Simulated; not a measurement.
Input (CCSD(T)/cc-pwCVTZ):

Input:
```yaml
crystal:
  periodic: [false, false, false]
  atoms:
    - {symbol: O, position_ang: [0.43423239, -0.69934071, -1.18515025]}
    - {symbol: S, position_ang: [-0.28043456, 0.01828149, 0.09132429]}
    - {symbol: O, position_ang: [0.26531555, -0.57106084, 1.29921777]}
    - {symbol: O, position_ang: [-0.22585736, 1.43341129, -0.18149112]}
    - {symbol: H, position_ang: [0.69742826, -1.59658158, -0.92180003]}
basis:
  gaussian:
    orbitals: cc-pwCVTZ.json
magnetization: {spin_polarized: true, initial_magnetization: 1}
correlation: {method: ccsd_t, electrons: outside_noble_gas}
```

From its output:

```
integrals: 1.38 GiB planned
1224 factors; integrals over basis functions are off by at most 1.0e-3 eV
mean field: 0.78 GiB planned
mean field evaluation 1: about -16940.5035 eV, gradient 3.8e1 eV
mean field evaluation 2: about -16940.5176 eV, gradient 3.8e1 eV
mean field evaluation 4: about -16945.6541 eV, gradient 3.3e0 eV
mean field evaluation 8: about -16945.7415 eV, gradient 2.3e-1 eV
mean field evaluation 16: about -16943.0837 eV, gradient 2.9e1 eV
mean field evaluation 32: about -16942.9174 eV, gradient 5.6e-1 eV
mean field -16945.74294516 eV, -622.7445669974 hartree, gradient 2.3e-6 eV, S^2 0.779219; 0 other end points of the search recorded, 0 dependent functions left out
8 core orbitals not correlated
reference -16945.74294516 eV, -622.7445669974 hartree; 13, 12 occupied and 181, 182 virtual orbitals, 1224 factors
second order -24.67215230 eV of doubles, -0.00000000 eV of singles
Unfinished report: …
Error: with its amplitudes the run needs 3.44 GiB of memory by its plan, which may be too low or too high, and 2.50 GiB are given
```

The run crashed.
